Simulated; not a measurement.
`NC#CC[SiH3]`. Total charge 0; spin multiplicity 1. Geometry: relaxed with PBE0-D4/def2-TZVP. It is one conformer, not always the lowest.

```xyz
12

N     2.896    0.552    0.246
C     1.606    0.205    0.419
C     0.469   -0.165    0.566
C    -0.910   -0.587    0.673
Si   -1.839   -0.144   -0.910
H     3.055    1.281   -0.433
H     3.414    0.710    1.098
H    -1.421   -0.104    1.513
H    -0.993   -1.669    0.824
H    -1.219   -0.829   -2.073
H    -3.260   -0.574   -0.795
H    -1.798    1.325   -1.127
```

(1) What is the dipole moment at PBE/def2-TZVPP? (Best estimate.)

(2) And with r2SCAN, B3LYP, ωB97M-V? (Estimate.)

(3) Give the Mulliken charges with PBE, B3LYP, ωB97M-V in def2-TZVPP. (Best estimate.)

## Answers

(1) The program gave: 1.67 D, with components (1.08, 1.05, 0.72) D in this frame, pointing from negative to positive charge.

(2) The calculation gave: r2SCAN 1.65 D, B3LYP 1.58 D, ωB97M-V 1.57 D.

(3) The calculation gave: 
```tsv
atom	PBE	B3LYP	ωB97M-V
N1	-0.27	-0.30	-0.28
C2	0.31	0.28	0.19
C3	-0.44	-0.37	-0.26
C4	-0.25	-0.26	-0.32
Si5	0.22	0.30	0.20
H6	0.18	0.17	0.15
H7	0.18	0.17	0.15
H8	0.11	0.11	0.13
H9	0.11	0.11	0.13
H10	-0.05	-0.06	-0.02
H11	-0.06	-0.07	-0.03
H12	-0.05	-0.07	-0.03
```

B3LYP here is the variant with VWN-RPA as its local correlation; programs differ in this.

Wall-clock times of runs on this molecule (12 atoms): PBE0-D4/def2-TZVPP single point, 2.5 s; B97M-V/def2-TZVPP single point, 6.5 s; wB97M-V/def2-TZVPP single point, 8 s; PBE0-D4/def2-TZVP relaxation, 25 s; PBE0-D4/def2-TZVP vibrational analysis, 2.2 min. They ran on 4 threads of AMD EPYC 7B13. The hosts were shared, and the program was a development build.
